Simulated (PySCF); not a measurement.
Compound: C4H9Si2 (doublet state).
Atom-mapped SMILES: `[CH2:1]=[CH:2]/[C:3]([SiH3:4])=[CH:5]/[SiH2:6]` (hydrogens: H7, H8 on C1; H9 on C2; H10, H11, H12 on Si4; H13 on C5; H14, H15 on Si6)

Geometry (GFN2-xTB, Å), atoms numbered from 1 in this order:
```xyz
15
C4H9Si2 angstrom
C     -0.6689   -0.5304    2.4499
C     -0.9879    0.0739    1.2983
C     -0.2063    0.0802    0.0953
Si     1.4291   -0.8414    0.0809
C     -0.7178    0.7731   -0.9907
Si    -0.0828    1.0356   -2.6567
H      0.2447   -1.0863    2.5703
H     -1.3178   -0.4820    3.3078
H     -1.9285    0.6171    1.2547
H      2.3373   -0.3271    1.1145
H      1.2249   -2.2799    0.3008
H      2.0908   -0.6741   -1.2183
H     -1.6822    1.2564   -0.8228
H     -0.8863    1.8484   -3.5590
H      1.1475    0.5444   -3.2468
```

The hyperfine couplings belong to this conformer and change with its torsions.

Level of theory: UKS B3LYP, pcH-1 on C H Si, non-relativistic, mean-field spin-orbit, GIAO in PySCF 2.14.0. One conformer (not necessarily the lowest) at the GFN2-xTB geometry, without solvent, vibrations or thermal averaging. A GFN2-xTB geometry isn't a minimum of the functional, and hyperfine couplings can be far from their values at a DFT geometry, by a factor of two or more for some ions and for spin on atoms past the first row. Stability of the SCF solution: not tested. ⟨S²⟩ is 0.783 where a pure state has 0.75.

Problem. The isotropic 13C couplings are -37.3, +35.0, -25.4, +22.4 MHz. Assign them to C1; C2; C3; C5.

Solution. 
| site | a_iso (MHz) | ρ(0) (bohr⁻³) | position | distance from Si6 (Å) | spin population | largest \|T\| (MHz) |
| --- | --- | --- | --- | --- | --- | --- |
| C1 | +22.4 | +0.0200 | 4 bonds from Si6 | 5.37 | +0.28 | 41.8 |
| C2 | -25.4 | -0.0226 | 3 bonds from Si6 | 4.17 | -0.14 | 16.4 |
| C3 | +35.0 | +0.0312 | 2 bonds from Si6 | 2.92 | +0.36 | 56.0 |
| C5 | -37.3 | -0.0332 | 1 bond from Si6 | 1.80 | -0.22 | 24.3 |

Problem. Match the computed a_iso(29Si) values -114.7, +15.6 MHz with the sites Si4; Si6.

Solution. 
| site | a_iso (MHz) | ρ(0) (bohr⁻³) | position | distance from Si6 (Å) | spin population | largest \|T\| (MHz) |
| --- | --- | --- | --- | --- | --- | --- |
| Si4 | +15.6 | -0.0176 | 3 bonds from Si6 | 3.65 | -0.02 | 1.6 |
| Si6 | -114.7 | +0.1301 | largest spin population | 0.00 | +0.80 | 145.6 |

ρ(0) is the spin density at the nucleus and T the dipolar tensor; a_iso includes a spin–orbit part; entries for several nuclei are means. The largest Mulliken spin populations are on Si6 (+0.80), C3 (+0.36), C1 (+0.28) and C5 (-0.22). Three atoms exceed +0.15. The positive populations add up to 1.48 and the negative ones to -0.48, together 2S = 1. The angles at Si6 add up to 360.0°, so it is planar; its axial dipolar tensor and the negative couplings of its protons fit spin in a p orbital normal to that plane.

The spin density at the nucleus, in bohr⁻³, is negative for C5 (-0.0332), C2 (-0.0226) and Si4 (-0.0176), for instance. A restricted open-shell determinant has no negative spin density anywhere; here it arises because α and β orbitals differ (spin polarisation).

Class means assume fast exchange of nuclei equivalent by connectivity; if that motion is slow, each nucleus keeps its own coupling. H14 and H15 aren't averaged: Si6 is flat or nearly so (angle sum 360°), and its turn about the short Si6–C5 bond (1.80 Å) is taken as slow. The three 1H nuclei of mean +7.2 MHz run from -0.3 to 11.2 MHz in the frozen geometry.

The PySCF run behind this (15 atoms in its input) took 72 s on one thread of Arm Neoverse V1, with a peak memory of 0.96 GiB. The host was shared, so the time is rough.
